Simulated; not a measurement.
# Worked example: the barrier

An elementary step of C₂H₁₁AlOSi, singlet (C₂H₇AlO ([CH3][Al]([CH3])[OH]) + SiH₄ → CH₇AlOSi ([CH3][Al]([OH])[SiH3]) + CH₄; bonds formed: Al1–Si6, C2–H5; bonds broken: Al1–C2, H5–Si6). “Start” is the structure reached by relaxing down from the saddle towards the reactants; PBE0-D4/def2-TZVP structures. The saddle:

```xyz
16
angstrom
Al -0.2458 0.5921 -0.2873
C 1.6969 0.7692 0.4734
C -0.2874 -0.1896 -2.0667
O -1.0792 1.9736 0.2660
H 0.6097 -0.1926 0.9190
Si -0.7798 -1.4091 1.3775
H 1.9984 0.8368 1.5197
H 1.7222 1.8034 0.0949
H 2.4146 0.1641 -0.0806
H 0.1219 0.5082 -2.8044
H -1.3065 -0.4340 -2.3786
H 0.3028 -1.1085 -2.1131
H -2.0202 2.1035 0.1721
H -0.6586 -1.2655 2.8557
H -2.2419 -1.4050 1.0598
H -0.2469 -2.7463 0.9927
```

Basis: def2-TZVPP and def2-QZVPP; cores frozen in the correlated methods.

Energies in eV:

| quantity | saddle | start |
| --- | --- | --- |
| Hartree–Fock, triple zeta (X = 3) | -18718.87291 | -18721.32916 |
| Hartree–Fock, quadruple zeta (X = 4) | -18719.53308 | -18721.98971 |
| MP2 correlation, X = 3 | -23.38043 | -22.73959 |
| MP2 correlation, X = 4 | -24.98851 | -24.33253 |
| CCSD(T) correlation, X = 3 | -25.97927 | -25.34672 |

(1) Work out the barrier at the basis limit: extrapolate Hartree–Fock as E(X) = E∞ + A exp(−7.88 √X) and the MP2 correlation as E(X) = E∞ + B X^−2.97 (the exponents that Neese and Valeev fitted for def2-TZVPP and QZVPP), then add CCSD(T) − MP2 in triple zeta.

The T1 diagnostic stays at or below 0.012.

## Answers

(1) Each step is linear, so take the differences first (saddle − start): Hartree–Fock 2.45625 (X = 3) and 2.45663 (X = 4); MP2 correlation -0.64084 and -0.65598; CCSD(T) correlation -0.63255.
Two points give E∞ = E(4) + w [E(4) − E(3)], with w = 1/(exp(7.88 (2 − √3)) − 1) = 0.1377 for Hartree–Fock and w = 1/((4/3)^2.97 − 1) = 0.7407 for the correlation.
Hartree–Fock: 2.45663 + 0.1377 × 0.00038 = 2.4567 eV.
MP2 correlation: -0.65598 + 0.7407 × (-0.01514) = -0.6672 eV.
CCSD(T) − MP2: -0.63255 − (-0.64084) = 0.0083 eV.
Sum: 2.4567 + (-0.6672) + 0.0083 = 1.7978 eV, or 41.46 kcal/mol. Plain CCSD(T) in triple zeta gives 1.8237 eV, so the larger basis shifts the result by -0.0259 eV.

Labels in which every atom is bracketed show which atoms are joined, not bond orders.

For scale, one of the runs: CCSD(T)/def2-TZVPP, 331 basis functions, launched by `dft run in.yaml --threads 8 --pin off --events-out ev --progress --plain --max-ram 19148MiB`. Hardware: 8 CPU threads of an Arm Neoverse V2, shared host. Wall time 3.7 min; peak host memory 14 GiB.
